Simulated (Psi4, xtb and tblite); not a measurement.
Conformational energy of triphenyltriazine, C₂₁H₁₅N₃, SMILES c1ccc(-c2nc(-c3ccccc3)nc(-c3ccccc3)n2)cc1, singlet. Scanned: dihedral N6–C5–C4–C3; all other coordinates were relaxed at GFN2-xTB. Points at φ and −φ are mirror images.

Geometry of the scan point at 180° (Å):
```
39

C      1.5825     5.3000    -0.2459
C      0.2340     4.9786    -0.2429
C     -0.1633     3.6572    -0.1814
C      0.7912     2.6437    -0.1223
C      0.3735     1.2427    -0.0565
N      1.3203     0.3104    -0.0015
C      0.8963    -0.9487     0.0574
C      1.9018    -2.0102     0.1198
C      3.2583    -1.6915     0.1190
C      4.2047    -2.6958     0.1783
C      3.8079    -4.0227     0.2386
C      2.4596    -4.3450     0.2396
C      1.5081    -3.3455     0.1806
N     -0.3858    -1.3019     0.0632
C     -1.2654    -0.3061     0.0058
C     -2.6889    -0.6452     0.0103
C     -3.6494     0.3629    -0.0442
C     -4.9923     0.0397    -0.0395
C     -5.3880    -1.2876     0.0192
C     -4.4364    -2.2943     0.0735
C     -3.0918    -1.9778     0.0693
N     -0.9300     0.9793    -0.0550
C      2.1454     2.9719    -0.1258
C      2.5360     4.2954    -0.1874
H      1.8907     6.3343    -0.2939
H     -0.5072     5.7631    -0.2887
H     -1.2077     3.3881    -0.1781
H      3.5482    -0.6536     0.0717
H      5.2559    -2.4469     0.1777
H      4.5502    -4.8063     0.2849
H      2.1528    -5.3797     0.2867
H      0.4547    -3.5772     0.1805
H     -3.3228     1.3898    -0.0894
H     -5.7356     0.8224    -0.0817
H     -6.4389    -1.5378     0.0227
H     -4.7471    -3.3279     0.1192
H     -2.3373    -2.7475     0.1110
H      2.8729     2.1770    -0.0797
H      3.5863     4.5482    -0.1900
```

Levels: GFN2-xTB (xtb and tblite); B3LYP/def2-SVP // GFN2-xTB (Psi4); B3LYP-D3(BJ)/def2-SVP // GFN2-xTB (Psi4); PBE/def2-SVP // GFN2-xTB (Psi4); PBE-D3(BJ)/def2-SVP // GFN2-xTB (Psi4).

Least-squares fit of E(φ) = a0 + Σ (a_n cos nφ + b_n sin nφ), n = 1 to 4, to the 18 scan points, in kcal/mol above the lowest point of each profile (levels whose profile four harmonics don't fit are not listed):

```
method                   a0    a1    b1     a2    b2     a3    b3    a4    b4  rms of fit
---------------------  ----  ----  ----  -----  ----  -----  ----  ----  ----  ----------
GFN2-xTB               1.97  0.01  0.00  -2.33  0.00  -0.01  0.00  0.32  0.00        0.02
B3LYP/def2-SVP         3.45  0.01  0.00  -3.92  0.00  -0.02  0.00  0.50  0.00        0.02
B3LYP-D3(BJ)/def2-SVP  3.73  0.02  0.00  -4.19  0.00  -0.02  0.00  0.51  0.00        0.03
PBE/def2-SVP           3.71  0.02  0.00  -4.18  0.00  -0.02  0.00  0.52  0.00        0.04
PBE-D3(BJ)/def2-SVP    3.89  0.02  0.00  -4.35  0.00  -0.02  0.00  0.53  0.00        0.04
```
